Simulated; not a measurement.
Reactions of C$_{2}$H$_{4}$F$_{2}$Ge (`FC(F)=[CH][GeH3]`).

Program: an electronic-structure code. Geometries: PBE0-D4/def2-TZVP. ΔE: electronic, gas phase. CCSD(T)/CBS adds triple-zeta CCSD(T) − MP2 to the extrapolated MP2 energy (def2 sets, frozen cores). This one scheme is used for every species, atoms too. Double bonds are as drawn, so ΔE can hold a change between cis and trans. Open shells (•) are unrestricted, without spin–orbit coupling. Spin–orbit coupling would lower the free atoms: a little for C, F; clearly for Ge. Bonds to Br, Ge are less sure, by a few kJ/mol each and by 10 to 20 or more in all where they break to atoms, as the def2 sets lack core-valence functions. Scalar relativity is left out up to krypton. Each species was taken in one conformer, which may not be the lowest.

(1) Order these by ΔE at CCSD(T)/CBS, lowest first. (An estimate is asked.)
A. `FC(F)=[CH][GeH3]` + `F/C=C/Br` → `[GeH3]/[CH]=C\Br` + `FC=C(F)F`
B. `FC(F)=[CH][GeH3]` → 2 C• + 2 F• + Ge• + 4 H•
C. `FC(F)=[CH][GeH3]` + CH₄ → `C/C(F)=[CH]/[GeH3]` + H–F
D. `FC(F)=[CH][GeH3]` + `FC1C=N1` → `[GeH3][CH]1C=N1` + `FC=C(F)F`
E. `FC(F)=[CH][GeH3]` + H₂O → `O/C(F)=[CH]\[GeH3]` + H–F
F. `FC(F)=[CH][GeH3]` + `C[O][AlH][NH2]` → `C[O][AlH][GeH3]` + `NC=C(F)F`
G. `FC(F)=[CH][GeH3]` → `F/C=[CH]\[GeH2][F]`
H. `FC(F)=[CH][GeH3]` + `N=CBO` → `OB/C=[N]/[GeH3]` + `C=C(F)F`

Largest T1 diagnostic: 0.014, for `N=CBO`.

Results:

(1) G (-28.9 kcal/mol), C (-10.0 kcal/mol), E (-4.8 kcal/mol), H (+2.0 kcal/mol), A (+7.5 kcal/mol), D (+18.2 kcal/mol), F (+30.9 kcal/mol), B (+767.4 kcal/mol).

Wall times of runs on species here (2 to 12 atoms): PBE0-D4/def2-TZVP relaxation (18 runs), 0.76 s to 3.6 min each; PBE0-D4/def2-TZVP vibrational analysis (12 runs), 0.8 s to 4.5 min each. They ran on 2 to 4 threads of various Arm Neoverse and Intel Xeon processors (where recorded). Some hosts were shared, and the program was a development build.
